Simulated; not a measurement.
A set of 12 reactions (redistribution), with CCSD(T)/CBS values in kJ/mol:

| reaction | ΔE |
| --- | --- |
| `NC(F)([SiH3])[SiH3]` + `O=CB(F)F` → `O=CB(F)[SiH3]` + `NC(F)(F)[SiH3]` | 213.0 |
| `[Cl][In]([Br])[Br]` + `N[SiH2]C(O)F` → `[Br][InH][Br]` + `N[Si@@H](Cl)[C@H](O)F` | -1.9 |
| `OP[SiH3]` + `C#C[SiH2][GaH2]` → `OP[SiH2][GaH2]` + `C#C[SiH3]` | -42.4 |
| `[GeH3][GeH2][SiH2][GeH2][GeH3]` + `[SiH3][GeH2][Cl]` → `[Cl][GeH2][GeH3]` + `[SiH3][GeH2][SiH2][GeH2][GeH3]` | 1.1 |
| `[GeH3][GeH2][SiH2][GeH2][GeH3]` + `O=C=N[SiH3]` → `[SiH3][GeH2][SiH2][GeH2][GeH3]` + `O=C=[N][GeH3]` | 60.2 |
| `[SiH3]N[SiH3]` + `N#C[SiH](C#N)C#N` → `N#C[SiH2]N[SiH3]` + `N#C[SiH2]C#N` | -36.3 |
| `C[O][W]([F])(=[S])=[S]` + `[F][Mg][SH]` → `[F][W]([F])(=[S])=[S]` + `C[O][Mg][SH]` | 66.4 |
| `C[CH2][Al]([F])[Br]` + `[SH][GeH]([SH])[SH]` → `C[CH2][AlH][Br]` + `[F][Ge]([SH])([SH])[SH]` | 125.7 |
| `[CH3][Al]([OH])[SiH2]F` + `N[SiH2][SiH3]` → `[CH3][Al]([OH])[SiH3]` + `N[SiH2][SiH2]F` | -3.9 |
| `[GeH3][SeH]` + `CO[Si](F)(Cl)SC` → `[CH3][GeH2][SeH]` + `CO[Si](F)(S)Cl` | -50.3 |
| `[F][GaH][SeH]` + `[NH2][AlH][SiH2]S` → `[F][Ga]([SH])[SeH]` + `[NH2][AlH][SiH3]` | -35.3 |
| `CO[SiH](O)Br` + `[OH][SnH3]` → `O[SiH](O)Br` + `C[O][SnH3]` | 3.2 |

Computed with an electronic-structure code on PBE0-D4/def2-TZVP structures; ΔE is electronic, products minus reactants. CCSD(T)/CBS adds triple-zeta CCSD(T) − MP2 to the extrapolated MP2 energy (def2 sets, frozen cores). This one scheme is used for every species. DFT in def2-TZVPP. B3LYP here is the variant with VWN-RPA as its local correlation; programs differ in this. def2 core potentials past Kr. For Br, Ga, Ge, In, Mg, Se, Sn, W outer-core shells are correlated without core-valence functions, which leaves a few kJ/mol of doubt a bond. Scalar relativity is left out up to krypton. One conformer a species, not always the lowest. Close contacts that the SMILES don't draw, and that count in the energies: Ga···O 2.19 Å in `OP[SiH2][GaH2]`.

(1) Give the mean, mean absolute and largest difference (level minus CCSD(T)/CBS, kJ/mol) for: PBE-D4, ωB97M-V, B2PLYP, r2SCAN, PBE0, B3LYP, SCS-MP2/def2-TZVPP, CCSD/def2-TZVPP, HF/def2-QZVPP, MP2/def2-QZVPP, SCS-MP2/def2-QZVPP, HF/CBS(def2), MP2/CBS(def2), CCSD/CBS(def2). (Best estimate.)

The largest T1 diagnostic in the set is 0.022, for `[F][W]([F])(=[S])=[S]` (customary mark 0.02).

CCSD(T)/CBS is a level of theory with its own doubt, and the functionals carry their triple-zeta basis error, so these figures describe this set and don't rank the functionals.

Answers

(1) The program gave:
```
             level  mean  mean absolute  largest
            PBE-D4  -1.4            4.2    -13.3
           ωB97M-V  -1.1            2.5     -7.3
            B2PLYP   0.3            1.4      5.6
            r2SCAN  -1.7            2.7     -7.5
              PBE0  -1.6            3.8    -13.2
             B3LYP   0.0            3.6     13.3
SCS-MP2/def2-TZVPP   0.5            1.8      6.3
   CCSD/def2-TZVPP  -1.0            1.3     -3.2
     HF/def2-QZVPP   0.1            4.8     20.4
    MP2/def2-QZVPP   2.0            2.9     14.2
SCS-MP2/def2-QZVPP   1.3            1.5      7.7
      HF/CBS(def2)   0.2            4.8     20.7
     MP2/CBS(def2)   2.3            3.0     14.5
    CCSD/CBS(def2)   0.1            1.1      3.7
```

Wall times of runs on species here (4 to 17 atoms): PBE-D4/def2-TZVPP single point (46 runs), 0.5 to 6 s each on 2 to 8 threads, plus one NVIDIA H100 GPU for 4 of the runs; B97M-V/def2-TZVPP single point (40 runs), 1.8 to 20 s each on 2 to 8 threads, plus one NVIDIA H100 GPU for 2 of the runs; wB97M-V/def2-TZVPP single point (46 runs), 2.2 to 27 s each on 2 to 8 threads, plus one NVIDIA H100 GPU for 4 of the runs; CCSD(T)/def2-QZVPP single point (7 runs), 6.5 s to 1.9 min each on 2 to 4 threads, plus one NVIDIA H100 GPU for 5 of the runs; PBE0-D4/def2-TZVP relaxation (46 runs), 4.3 s to 7.2 min each on 2 to 8 threads, plus one NVIDIA H100 GPU for 7 of the runs; PBE0-D4/def2-TZVP vibrational analysis (37 runs), 8 s to 3.7 min each on 2 to 8 threads, plus one NVIDIA H100 GPU for 2 of the runs. They ran on various AMD EPYC, Arm Neoverse and Intel Xeon processors (where recorded). Some hosts and some GPUs were shared with other jobs. The program was a development build.
